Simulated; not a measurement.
Wavefunction ladder for `O[C@@H](F)[Si@H](O)F`

```csv
atom,x (Å),y (Å),z (Å)
O1,1.4006,-0.8625,-0.6573
C2,1.0121,0.2406,0.0808
F3,1.5515,1.4037,-0.4671
Si4,-0.8822,0.4074,0.1312
O5,-1.5383,-0.6954,1.1303
F6,-1.3000,0.1194,-1.3888
H7,0.9356,-0.8523,-1.5023
H8,1.4671,0.1203,1.0687
H9,-1.3970,1.7268,0.5317
H10,-1.2495,-1.6081,1.0727
```

Charge 0, multiplicity 1. The geometry is a stationary point of PBE0-D4/def2-TZVP. It is one conformer, not always the lowest. Frozen core, restricted reference. CBS rows extrapolate triple and quadruple zeta; past MP2 they add the triple-zeta difference.

```csv
basis,HF (Eh),MP2 corr.
def2-SVP,-677.43092,-0.96707
def2-TZVPP,-678.03714,-1.26015
def2-QZVPP,-678.06468,-1.36963
```

**Question.** Estimate the CCSD correlation energy and the (T) correction in each basis where they were run (hartree).

**Answer.** 
```tsv
basis	CCSD corr.	(T)
def2-SVP	-0.99985	-0.02040
def2-TZVPP	-1.28078	-0.04293
CBS(def2)	-1.47135	as TZ
```

Wall times of runs on this molecule (10 atoms): PBE0-D4/def2-SVP single point, 0.85 s; PBE0-D4/def2-QZVPP single point, 6 s; MP2/def2-QZVPP single point, 22 s; PBE0-D4/def2-TZVP vibrational analysis, 1.9 min. They ran on 4 threads of Arm Neoverse V1 (where recorded). Some hosts were shared, and the program was a development build.
